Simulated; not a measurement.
One composition, many first guesses: CHF. Multiplicity 1 throughout.

Calculation: frozen-core CCSD(T)/def2-TZVP, restricted as run.

```
      start                                                                                                first stationary point         final structure  point group  ΔE (kcal/mol)
-  --------  --------------------------------------------------------------------------------------------------------------------  ----------------------  -----------  -------------
A  bent 120                                                                                                               minimum  same bonds, bent, 102°           Cs            0.0
B  bent 150                                                                                                               minimum  same bonds, bent, 102°           Cs            0.0
C   bent 90                                                                                                               minimum  same bonds, bent, 102°           Cs            0.0
D    linear  saddle of order 2 (C∞v; linear; against the end: C–H 1.06 against 1.12 Å; sorted bond angles differing by up to 78°)  same bonds, bent, 102°           Cs            0.0
```

A symmetric start tends to keep its symmetry and may stop on a saddle point; such points were followed down their imaginary modes. ΔE is the electronic energy of the final structure above the lowest one found. Bonds are judged by distance (1.2 times the sum of covalent radii, 1.32 for bridging hydrogen, 1.5 where pieces are held stiffly; atoms across a flat four-ring of two O, N, S or halogen bridges, and doubly bridged s-block atoms, are not joined). An optimiser finds the nearest stationary point, so a lower structure may exist.
The log notes that the restricted HF determinant, a minimum among restricted ones, is lowered by spin polarisation, as is common in HF with low-lying triplets, stretched bonds or diradicals. The multiplicity was held at 1; other spin states were not compared, and one may lie lower.
D: Runs at its linear first point give bends that are not degenerate, as for one component of a Π or Δ state.
